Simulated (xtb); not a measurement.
Computed with GFN2-xTB run with xtb 6.7.1.

```
xtb start.xyz --ohess tight --gfn 2 --chrg 0 --uhf 0 --iterations 400

# start.xyz
19

Mg     0.034000     0.039900     0.005600
C     -0.785700    -0.518400     2.130300
N     -0.990900     0.625300     2.882600
N      0.188700    -1.157400     2.878000
C     -0.153600     0.702400     3.972300
C      0.589900    -0.421000     3.969500
H     -1.683100     1.317100     2.649600
H      0.555100    -2.063600     2.641000
H     -0.159900     1.533500     4.648400
H      1.353700    -0.754400     4.642700
C      0.813800     0.527100    -2.152700
N      0.984000    -0.635100    -2.885600
N     -0.166800     1.166300    -2.891900
C      0.126000    -0.718100    -3.959000
C     -0.599200     0.417100    -3.962900
H      1.670100    -1.333300    -2.653600
H     -0.512100     2.083400    -2.665900
H      0.106200    -1.561000    -4.620200
H     -1.370200     0.750100    -4.628300
```

Output:

```
[...]
        27        2.0000           -0.2180805              -5.9343 (HOMO)
        28                         -0.1707250              -4.6457 (LUMO)
        29                         -0.1577087              -4.2915
        30                         -0.1574563              -4.2846
        31                         -0.1497992              -4.0762
        32                          0.0088630               0.2412
        33                          0.0147599               0.4016
        34                          0.0245248               0.6674
        35                          0.0263724               0.7176
        36                          0.0361820               0.9846
        37                          0.0441358               1.2010
        38                          0.0600305               1.6335
       ...                                ...                  ...
        57                          0.6900804              18.7780
      -------------------------------------------------------------
                  HL-Gap            0.0473555 Eh            1.2886 eV
             Fermi-level           -0.1944028 Eh           -5.2900 eV

     #   Z          covCN         q      C6AA      α(0)
     1  12 Mg       1.668     0.157   115.002    25.206
     2   6 C        2.676    -0.169    32.371     9.310
     3   7 N        2.855    -0.107    23.333     7.174
     4   7 N        2.935    -0.110    23.404     7.185
     5   6 C        2.961    -0.015    28.386     8.739
     6   6 C        2.965    -0.011    28.279     8.723
     7   1 H        0.860     0.138     1.489     1.911
     8   1 H        0.860     0.166     1.299     1.785
     9   1 H        0.926     0.013     2.834     2.633
    10   1 H        0.926     0.016     2.787     2.611
    11   6 C        2.676    -0.169    32.369     9.310
    12   7 N        2.936    -0.111    23.409     7.186
    13   7 N        2.856    -0.107    23.330     7.174
    14   6 C        2.965    -0.011    28.279     8.723
    15   6 C        2.961    -0.015    28.385     8.739
    16   1 H        0.860     0.166     1.297     1.784
    17   1 H        0.860     0.138     1.489     1.912
    18   1 H        0.926     0.016     2.787     2.611
    19   1 H        0.926     0.013     2.835     2.633

 Mol. C6AA /au·bohr⁶  :       5351.980509
 Mol. C8AA /au·bohr⁸  :     159772.475150
 Mol. α(0) /au        :        125.347833

Wiberg/Mayer (AO) data.
largest (>0.10) Wiberg bond orders for each atom

 ---------------------------------------------------------------------------
     #   Z sym  total        # sym  WBO       # sym  WBO       # sym  WBO
 ---------------------------------------------------------------------------
     1  12 Mg   1.521 --     2 C    0.558    11 C    0.558
     2   6 C    3.210 --     4 N    1.224     3 N    1.214     1 Mg   0.558
     3   7 N    3.531 --     2 C    1.214     5 C    1.166     7 H    0.951
     4   7 N    3.546 --     2 C    1.224     6 C    1.180     8 H    0.927
     5   6 C    3.959 --     6 C    1.652     3 N    1.166     9 H    0.969
     6   6 C    3.964 --     5 C    1.652     4 N    1.180    10 H    0.968
     7   1 H    0.981 --     3 N    0.951
     8   1 H    0.973 --     4 N    0.927
     9   1 H    1.000 --     5 C    0.969
    10   1 H    1.000 --     6 C    0.968
    11   6 C    3.209 --    12 N    1.224    13 N    1.214     1 Mg   0.558
    12   7 N    3.546 --    11 C    1.224    14 C    1.180    16 H    0.926
    13   7 N    3.531 --    11 C    1.214    15 C    1.166    17 H    0.951
    14   6 C    3.964 --    15 C    1.652    12 N    1.180    18 H    0.968
    15   6 C    3.959 --    14 C    1.652    13 N    1.166    19 H    0.969
    16   1 H    0.972 --    12 N    0.926
    17   1 H    0.981 --    13 N    0.951
    18   1 H    1.000 --    14 C    0.968
    19   1 H    1.000 --    15 C    0.969
 ---------------------------------------------------------------------------

Topologies differ in total number of bonds
Writing topology from bond orders to xtbtopo.mol

molecular dipole:
                 x           y           z       tot (Debye)
 q only:        0.085       0.431       0.011
   full:        0.060       0.328       0.010       0.847
molecular quadrupole (traceless):
                xx          xy          yy          xz          yz          zz
 q only:        1.397       0.044       1.421      -1.600       0.376      -2.818
  q+dip:       -0.705      -0.580      -3.944      -3.961       0.538       4.649
   full:       -0.563      -0.625      -3.899      -2.773       0.318       4.462

           -------------------------------------------------
          |                Geometry Summary                 |
           -------------------------------------------------

      molecular mass/u    :      160.4598059
   center of mass at/Å    :        0.0424303       0.2095092       0.0037410
  moments of inertia/u·Å² :        0.1857970E+03   0.9963894E+03   0.1018710E+04
rotational constants/cm⁻¹ :        0.9073145E-01   0.1691872E-01   0.1654802E-01

 * 18 selected distances

     #   Z          #   Z                                           value/Å
     2   6 C        3   7 N                                       1.3832175 (max)
     2   6 C        4   7 N                                       1.3815977
     3   7 N        5   6 C                                       1.3788726
     4   7 N        6   6 C                                       1.3742518
     5   6 C        6   6 C                                       1.3476755
     3   7 N        7   1 H                                       1.0052221 (min)
     4   7 N        8   1 H                                       1.0092850
     5   6 C        9   1 H                                       1.0715673
     6   6 C       10   1 H                                       1.0719252
    11   6 C       12   7 N                                       1.3814494
    11   6 C       13   7 N                                       1.3831354
    12   7 N       14   6 C                                       1.3743091
    13   7 N       15   6 C                                       1.3787486
    14   6 C       15   6 C                                       1.3475492
    12   7 N       16   1 H                                       1.0093894
    13   7 N       17   1 H                                       1.0052948
    14   6 C       18   1 H                                       1.0718779
    15   6 C       19   1 H                                       1.0715328

 * 4 distinct bonds (by element types)

   Z      Z             #   av. dist./Å        max./Å        min./Å
   1 H    6 C           4     1.0717258     1.0719252     1.0715328
Molecule has the following symmetry elements: (C2)
It seems to be the C2 point group
   6 C    6 C           2     1.3476124     1.3476755     1.3475492
   1 H    7 N           4     1.0072978     1.0093894     1.0052221
   6 C    7 N           8     1.3794478     1.3832175     1.3742518

           -------------------------------------------------
          |               Frequency Printout                |
           -------------------------------------------------
 projected vibrational frequencies (cm⁻¹)
eigval :       -0.00    -0.00    -0.00     0.00     0.00     0.00
eigval :       29.91    56.49    81.40    86.78    96.12   132.97
eigval :      147.19   223.63   257.69   473.60   479.63   510.47
eigval :      528.00   578.95   584.46   596.48   621.61   744.70
eigval :      744.88   773.72   774.11   821.23   822.58   854.75
eigval :      854.90   991.70  1032.25  1033.26  1069.05  1097.45
eigval :     1104.54  1130.67  1140.21  1151.00  1160.57  1255.52
eigval :     1258.58  1290.39  1292.75  1359.68  1375.77  1575.87
eigval :     1577.83  3151.67  3152.13  3167.81  3168.49  3398.26
eigval :     3402.50  3491.00  3492.24
 reduced masses (amu)
   1: 12.22   2: 13.05   3: 15.55   4: 13.97   5: 13.08   6: 13.59   7: 12.48   8: 13.57
   9: 11.15  10: 11.78  11: 18.85  12: 12.39  13: 12.39  14: 17.75  15: 18.63  16:  7.61
  17:  7.43  18:  8.92  19: 10.44  20:  6.13  21:  6.52  22:  6.24  23:  4.70  24:  2.75
  25:  2.75  26:  2.88  27:  2.90  28: 11.40  29: 11.51  30: 11.45  31: 11.42  32:  7.95
  33:  5.74  34:  5.84  35:  5.47  36:  2.41  37:  2.94  38:  7.70  39:  7.89  40:  8.68
  41: 10.34  42:  7.19  43:  6.84  44:  9.48  45:  9.43  46: 10.14  47: 10.46  48: 11.16
  49: 11.16  50:  1.79  51:  1.79  52:  1.99  53:  1.99  54:  1.88  55:  1.88  56:  1.86
  57:  1.87
 IR intensities (km·mol⁻¹)
   1:  0.09   2:  0.09   3:  0.05   4:  0.01   5:  0.07   6:  0.03   7:  1.85   8:  0.80
   9:  0.03  10:  1.88  11:  1.73  12:  1.83  13:  0.44  14:  4.50  15:  7.58  16: 76.06
  17: 76.46  18: 69.16  19:124.78  20:  9.50  21:  1.14  22: 34.60  23:114.90  24:  0.58
  25:  3.06  26:  7.79  27: 14.73  28:  0.57  29: 11.18  30:  1.40  31:  1.39  32:618.53
  33: 31.55  34: 11.08  35: 70.10  36:  0.06  37:  8.68  38: 24.87  39:  7.77  40:181.24
  41: 40.28  42: 28.82  43: 13.07  44: 42.05  45: 23.96  46:501.47  47: 76.23  48: 17.53
  49:  7.01  50: 15.03  51: 14.83  52:112.63  53: 15.15  54:  5.69  55:  1.66  56: 36.63
  57:  8.40
 Raman intensities (Ä⁴*amu⁻¹)
   1:  0.00   2:  0.00   3:  0.00   4:  0.00   5:  0.00   6:  0.00   7:  0.00   8:  0.00
   9:  0.00  10:  0.00  11:  0.00  12:  0.00  13:  0.00  14:  0.00  15:  0.00  16:  0.00
  17:  0.00  18:  0.00  19:  0.00  20:  0.00  21:  0.00  22:  0.00  23:  0.00  24:  0.00
  25:  0.00  26:  0.00  27:  0.00  28:  0.00  29:  0.00  30:  0.00  31:  0.00  32:  0.00
  33:  0.00  34:  0.00  35:  0.00  36:  0.00  37:  0.00  38:  0.00  39:  0.00  40:  0.00
  41:  0.00  42:  0.00  43:  0.00  44:  0.00  45:  0.00  46:  0.00  47:  0.00  48:  0.00
  49:  0.00  50:  0.00  51:  0.00  52:  0.00  53:  0.00  54:  0.00  55:  0.00  56:  0.00
  57:  0.00
 output can be read by thermo (or use thermo option).
 writing <g98.out> molden fake output.
 recommended (thermochemical) frequency scaling factor: 1.0
           -------------------------------------------------
          |             Thermodynamic Functions             |
           -------------------------------------------------

c2  symmetry found (for desy threshold:  0.10E+00) used in thermo

          ...................................................
          :                      SETUP                      :
          :.................................................:
          :  # frequencies                          51      :
          :  # imaginary freq.                       0      :
          :  linear?                             false      :
          :  only rotor calc.                    false      :
          :  symmetry                               c2      :
          :  rotational number                       2      :
          :  scaling factor                  1.0000000      :
          :  rotor cutoff                   50.0000000 cm⁻¹ :
          :  imag. cutoff                  -20.0000000 cm⁻¹ :
          :.................................................:

    mode    ω/cm⁻¹     T·S(HO)/kcal·mol⁻¹    T·S(FR)/kcal·mol⁻¹   T·S(vib)
   ------------------------------------------------------------------------
       1     29.91    -1.73988 ( 11.35%)    -1.20857 ( 88.65%)    -1.26886
       2     56.49    -1.36438 ( 61.97%)    -1.02027 ( 38.03%)    -1.23351
       3     81.40    -1.14994 ( 87.54%)    -0.91210 ( 12.46%)    -1.12029
       4     86.78    -1.11251 ( 90.07%)    -0.89314 (  9.93%)    -1.09074
       5     96.12    -1.05295 ( 93.18%)    -0.86288 (  6.82%)    -1.03998
       6    132.97    -0.86542 ( 98.04%)    -0.76675 (  1.96%)    -0.86349
       7    147.19    -0.80744 ( 98.69%)    -0.73664 (  1.31%)    -0.80651
       8    223.63    -0.57528 ( 99.75%)    -0.61276 (  0.25%)    -0.57537
       9    257.69    -0.50012 ( 99.86%)    -0.57077 (  0.14%)    -0.50022
   ------------------------------------------------------------------------

   temp. (K)  partition function   enthalpy   heat capacity  entropy
                                   cal/mol     cal/K/mol   cal/K/mol   J/K/mol
 298.15  VIB  0.157E+05             5537.878     33.981     35.535
         ROT  0.525E+06              888.752      2.981     29.154
         INT  0.825E+10             6426.630     36.962     64.689
         TR   0.197E+28             1481.254      4.968     41.109
         TOT                        7907.8843    41.9302   105.7974   442.6564

       T/K    H(0)-H(T)+PV         H(T)/Eh          T*S/Eh         G(T)/Eh
   ------------------------------------------------------------------------
    298.15    0.126020E-01    0.149742E+00    0.502678E-01    0.994741E-01
   ------------------------------------------------------------------------

         :::::::::::::::::::::::::::::::::::::::::::::::::::::
         ::                  THERMODYNAMIC                  ::
         :::::::::::::::::::::::::::::::::::::::::::::::::::::
         :: total free energy         -28.951821260926 Eh   ::
         ::.................................................::
         :: total energy              -29.051295318228 Eh   ::
         :: zero point energy           0.137139811140 Eh   ::
         :: G(RRHO) w/o ZPVE           -0.037665753838 Eh   ::
         :: G(RRHO) contrib.            0.099474057302 Eh   ::
         :::::::::::::::::::::::::::::::::::::::::::::::::::::

optimized geometry written to: xtbopt.xyz

           -------------------------------------------------
          | TOTAL ENERGY              -29.051295318228 Eh   |
          | TOTAL ENTHALPY            -28.901553491368 Eh   |
          | TOTAL FREE ENERGY         -28.951821260926 Eh   |
          | GRADIENT NORM               0.000279652865 Eh/α |
          | HOMO-LUMO GAP               1.288609995793 eV   |
           -------------------------------------------------

------------------------------------------------------------------------
```

Cost: very roughly 5 core-seconds.
